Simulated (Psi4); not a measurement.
C4H10N (SMILES CC(C)(C)[NH]), doublet, at a GFN2-xTB geometry; HF/6-31G in Psi4.

Here is a job for Psi4.
```
memory 2 GB

molecule mol {
0 2
C     0.190152    1.210247   -0.903000
C     0.032423    0.042084    0.081521
C     0.525505   -1.264212   -0.615434
C    -1.446349   -0.163961    0.454907
N     0.773886    0.156890    1.262454
H    -0.401783    1.040118   -1.799228
H    -0.145686    2.134156   -0.435420
H     1.233047    1.329205   -1.193558
H     0.431501   -2.099784    0.071159
H    -0.080138   -1.443924   -1.499529
H     1.568251   -1.159588   -0.903888
H    -1.527983   -0.958470    1.190197
H    -1.842048    0.749692    0.890919
H    -2.029092   -0.420899   -0.425610
H     1.566350    0.786318    1.159818
}

set {
  basis 6-31g
  reference uhf
  damping_percentage 50
}

energy('scf')
print_variables()
```

Output, abridged:

```
   => Loading Basis Set <=

    Name: 6-31G
    Role: ORBITAL
    Keyword: BASIS

         ---------------------------------------------------------
                                   SCF
               by Justin Turney, Rob Parrish, Andy Simmonett
                          and Daniel G. A. Smith
                              UHF Reference
         ---------------------------------------------------------

  ==> Geometry <==

    Molecular point group: c1
    Full point group: C1

    Geometry (in Angstrom), charge = 0, multiplicity = 2:

       Center              X                  Y                   Z               Mass
    ------------   -----------------  -----------------  -----------------  -----------------
         C            0.173221566500     1.209645950736    -0.943592747166    12.000000000000
         C            0.015492566500     0.041482950736     0.040928252834    12.000000000000
         C            0.508574566500    -1.264813049264    -0.656026747166    12.000000000000
         C           -1.463279433500    -0.164562049264     0.414314252834    12.000000000000
         N            0.756955566500     0.156288950736     1.221861252834    14.003074004430
         H           -0.418713433500     1.039516950736    -1.839820747166     1.007825032230
         H           -0.162616433500     2.133554950736    -0.476012747166     1.007825032230
         H            1.216116566500     1.328603950736    -1.234150747166     1.007825032230
         H            0.414570566500    -2.100385049264     0.030566252834     1.007825032230
         H           -0.097068433500    -1.444525049264    -1.540121747166     1.007825032230
         H            1.551320566500    -1.160189049264    -0.944480747166     1.007825032230
         H           -1.544913433500    -0.959071049264     1.149604252834     1.007825032230
         H           -1.858978433500     0.749090950736     0.850326252834     1.007825032230
         H           -2.046022433500    -0.421500049264    -0.466202747166     1.007825032230
         H            1.549419566500     0.785716950736     1.119225252834     1.007825032230

  Running in c1 symmetry.

  Rotational constants: A =      0.16363  B =      0.16020  C =      0.15098 [cm^-1]
  Rotational constants: A =   4905.42578  B =   4802.58081  C =   4526.33285 [MHz]
  Nuclear repulsion =  190.835041985740673

  Charge       = 0
  Multiplicity = 2
  Electrons    = 41
  Nalpha       = 21
  Nbeta        = 20

  ==> Algorithm <==

  SCF Algorithm Type is DF.
  DIIS enabled.
  MOM disabled.
  Fractional occupation disabled.
  Guess Type is SAD.
  Energy threshold   = 1.00e-06
  Density threshold  = 1.00e-06
  Integral threshold = 1.00e-12

  ==> Primary Basis <==

  Basis Set: 6-31G
    Blend: 6-31G
    Number of shells: 45
    Number of basis functions: 65
    Number of Cartesian functions: 65
    Spherical Harmonics?: false
    Max angular momentum: 1

   => Loading Basis Set <=

    Name: (6-31G AUX)
    Role: JKFIT
    Keyword: DF_BASIS_SCF

  ==> Integral Setup <==

  SCF_SUBTYPE=INCORE selected. In-core MEM_DF algorithm will be used.
  Using in-core AOs.

  ==> MemDFJK: Density-Fitted J/K Matrices <==

    J tasked:                   Yes
    K tasked:                   Yes
    wK tasked:                   No
    Algorithm:                 Core
    Schwarz Cutoff:           1E-12
    Mask sparsity (%):       0.2840
    Fitting Condition:        1E-10

   => Auxiliary Basis Set <=

  Basis Set: (6-31G AUX)
    Blend: CC-PVDZ-JKFIT
    Number of shells: 210
    Number of basis functions: 655
    Number of Cartesian functions: 655
    Spherical Harmonics?: false
    Max angular momentum: 3

  Minimum eigenvalue in the overlap matrix is 4.4437512843E-03.
  Reciprocal condition number of the overlap matrix is 7.8713459579E-04.
    Using symmetric orthogonalization.

  ==> Pre-Iterations <==

  SCF Guess: Superposition of Atomic Densities via on-the-fly atomic UHF (no occupation information).

[...]
   @DF-UHF iter  72:  -211.60746893060548   -2.17586e-06   1.12451e-05 DIIS/DAMP=50%
   @DF-UHF iter  73:  -211.60745138393261    1.75467e-05   1.18461e-05 DIIS/DAMP=50%
   @DF-UHF iter  74:  -211.60747633466070   -2.49507e-05   1.24202e-05 DIIS/DAMP=50%
   @DF-UHF iter  75:  -211.60746916958078    7.16508e-06   1.18794e-05 DIIS/DAMP=50%
   @DF-UHF iter  76:  -211.60746519050574    3.97908e-06   1.03434e-05 DIIS/DAMP=50%
   @DF-UHF iter  77:  -211.60745340050846    1.17900e-05   9.71992e-06 DIIS/DAMP=50%
   @DF-UHF iter  78:  -211.60745876292606   -5.36242e-06   1.16295e-05 DIIS/DAMP=50%
   @DF-UHF iter  79:  -211.60748411280753   -2.53499e-05   1.29291e-05 DIIS/DAMP=50%
   @DF-UHF iter  80:  -211.60744467288004    3.94399e-05   1.27422e-05 DIIS/DAMP=50%
   @DF-UHF iter  81:  -211.60744426940408    4.03476e-07   9.59378e-06 DIIS/DAMP=50%
   @DF-UHF iter  82:  -211.60747671123687   -3.24418e-05   1.48926e-05 DIIS/DAMP=50%
   @DF-UHF iter  83:  -211.60745985176220    1.68595e-05   1.02622e-05 DIIS/DAMP=50%
   @DF-UHF iter  84:  -211.60744863527623    1.12165e-05   1.32670e-05 DIIS/DAMP=50%
   @DF-UHF iter  85:  -211.60746643690624   -1.78016e-05   1.21356e-05 DIIS/DAMP=50%
   @DF-UHF iter  86:  -211.60749712130152   -3.06844e-05   1.12268e-05 DIIS/DAMP=50%
   @DF-UHF iter  87:  -211.60745442920145    4.26921e-05   1.53952e-05 DIIS/DAMP=50%
   @DF-UHF iter  88:  -211.60746550369791   -1.10745e-05   1.31080e-05 DIIS/DAMP=50%
   @DF-UHF iter  89:  -211.60744243704178    2.30667e-05   1.04681e-05 DIIS/DAMP=50%
   @DF-UHF iter  90:  -211.60750182070726   -5.93837e-05   2.72519e-05 DIIS/DAMP=50%
   @DF-UHF iter  91:  -211.60748163358048    2.01871e-05   1.76465e-05 DIIS/DAMP=50%
   @DF-UHF iter  92:  -211.60745661344640    2.50201e-05   1.58858e-05 DIIS/DAMP=50%
   @DF-UHF iter  93:  -211.60751885021679   -6.22368e-05   1.28927e-05 DIIS/DAMP=50%
   @DF-UHF iter  94:  -211.60755836616906   -3.95160e-05   1.01276e-05 DIIS/DAMP=50%
   @DF-UHF iter  95:  -211.60750109004309    5.72761e-05   1.44081e-05 DIIS/DAMP=50%
   @DF-UHF iter  96:  -211.60729457300468    2.06517e-04   1.85589e-05 DIIS/DAMP=50%
   @DF-UHF iter  97:  -211.60745352185850   -1.58949e-04   6.54509e-06 DIIS/DAMP=50%
   @DF-UHF iter  98:  -211.60753777823646   -8.42564e-05   1.76188e-05 DIIS/DAMP=50%
   @DF-UHF iter  99:  -211.60737102328173    1.66755e-04   2.65259e-05 DIIS/DAMP=50%
   @DF-UHF iter 100:  -211.60747429538796   -1.03272e-04   2.12793e-05 DIIS/DAMP=50%

PsiException: Could not converge SCF iterations in 100 iterations.

  Failed to converge.

Traceback (most recent call last):
  File "psi4", line 375, in <module>
  File "<string>", line 37, in <module>
  File "site-packages/psi4/driver/driver.py", line 533, in energy
  File "site-packages/psi4/driver/procrouting/proc.py", line 2760, in run_scf
  File "site-packages/psi4/driver/procrouting/proc.py", line 2047, in scf_helper
  File "site-packages/psi4/driver/procrouting/scf_proc/scf_iterator.py", line 93, in scf_compute_energy
  File "site-packages/psi4/driver/procrouting/scf_proc/scf_iterator.py", line 86, in scf_compute_energy
  File "site-packages/psi4/driver/procrouting/scf_proc/scf_iterator.py", line 609, in scf_iterate

psi4.driver.p4util.exceptions.SCFConvergenceError: Could not converge SCF iterations in 100 iterations.

Printing out the relevant lines from the Psithon --> Python processed input file:
    ""","mol")
    core.IO.set_default_namespace("mol")
    core.set_global_option("BASIS", "6-31g")
    core.set_global_option("REFERENCE", "uhf")
    core.set_global_option("DAMPING_PERCENTAGE", 50)
--> energy('scf')
    print_variables()

!-------------------------------------------------------!
!                                                       !
!  Could not converge SCF iterations in 100 iterations. !
!                                                       !
!-------------------------------------------------------!
```

The run did not converge; its last values are not results.
